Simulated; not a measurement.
Two structures of CH7FGeO, closed shell, reached by relaxing down either side of one saddle point (PBE0-D4/def2-TZVP). Energies are electronic, without zero-point energy. Program: an electronic-structure code. Basis: def2-TZVPP and def2-QZVPP. Cores are frozen in the correlated methods. Filled d shells of the heavier atoms are correlated. The def2 sets are not built for correlating such inner shells, so the correlated values are less sure here. Extrapolation: Hartree–Fock as exp(−7.88 √X), correlation as X^−2.97. First:

```json
{"atom": "Ge1", "x (Å)": "-1.2269", "y (Å)": "-0.2328", "z (Å)": "0.2734"}
{"atom": "F2", "x (Å)": "-0.4888", "y (Å)": "-1.5520", "z (Å)": "-0.6432"}
{"atom": "H3", "x (Å)": "-2.3270", "y (Å)": "-0.9276", "z (Å)": "1.0927"}
{"atom": "H4", "x (Å)": "-1.8187", "y (Å)": "0.6986", "z (Å)": "-0.7944"}
{"atom": "C5", "x (Å)": "0.1871", "y (Å)": "0.5519", "z (Å)": "1.3279"}
{"atom": "H6", "x (Å)": "1.0393", "y (Å)": "-0.7516", "z (Å)": "-1.5182"}
{"atom": "O7", "x (Å)": "1.5939", "y (Å)": "0.0221", "z (Å)": "-1.6805"}
{"atom": "H8", "x (Å)": "-0.1953", "y (Å)": "1.4059", "z (Å)": "1.8904"}
{"atom": "H9", "x (Å)": "0.5838", "y (Å)": "-0.1829", "z (Å)": "2.0289"}
{"atom": "H10", "x (Å)": "0.9804", "y (Å)": "0.8825", "z (Å)": "0.6569"}
{"atom": "H11", "x (Å)": "1.6720", "y (Å)": "0.0860", "z (Å)": "-2.6340"}
```

Second:

Ge1  (-0.811, 0.555, -0.335)
F2  (1.482, -2.204, -0.220)
H3  (-2.123, -0.251, -0.322)
H4  (-1.057, 1.956, -0.927)
C5  (0.132, 0.553, 1.349)
H6  (1.103, -1.518, -0.757)
O7  (0.336, -0.291, -1.458)
H8  (-0.501, 0.956, 2.141)
H9  (0.416, -0.471, 1.597)
H10  (1.034, 1.160, 1.270)
H11  (-0.012, -0.445, -2.338)
(Å)

Task: Which bonds change from the first to the second?

Result: CH₅FGe ([CH3][GeH2][F]) + H₂O → CH₆GeO ([CH3][GeH2][OH]) + HF; bonds formed: Ge1–O7, F2–H6; bonds broken: Ge1–F2, H6–O7.

Task: Give the saddle point's structure and its height above each. (Judge from chemistry; the value comes from the calculation.)

Result: By the calculation: 115.1 kJ/mol above the first and 101.6 kJ/mol above the second (CCSD(T) at an estimated basis limit (MP2 extrapolated from triple and quadruple zeta, plus CCSD(T) − MP2 in triple zeta)).
Ge1  (-0.651, 0.051, -0.175)
F2  (0.405, -1.742, -0.156)
H3  (-1.883, -0.867, -0.196)
H4  (-1.125, 1.363, -0.885)
C5  (0.201, 0.559, 1.483)
H6  (0.848, -1.086, -1.230)
O7  (0.729, -0.122, -1.658)
H8  (-0.393, 1.324, 1.986)
H9  (0.324, -0.312, 2.122)
H10  (1.183, 0.977, 1.256)
H11  (0.363, -0.146, -2.547)
(Å)

No T1 diagnostic of these runs exceeds 0.012.

The step is the kind of ligand exchange by which a precursor binds to a hydroxyl group, or is hydrolysed, in atomic layer deposition of oxides.

Labels in which every atom is bracketed show which atoms are joined, not bond orders.

For scale, one of the runs: CCSD(T)/def2-TZVPP, 239 basis functions, launched by `dft run in.yaml --threads 8 --pin off --events-out ev --progress --plain --max-ram 19148MiB`. Time: 22 s of wall clock on 8 CPU threads of an Intel Xeon 6975P-C; the host was shared. Peak host memory: 5.2 GiB.
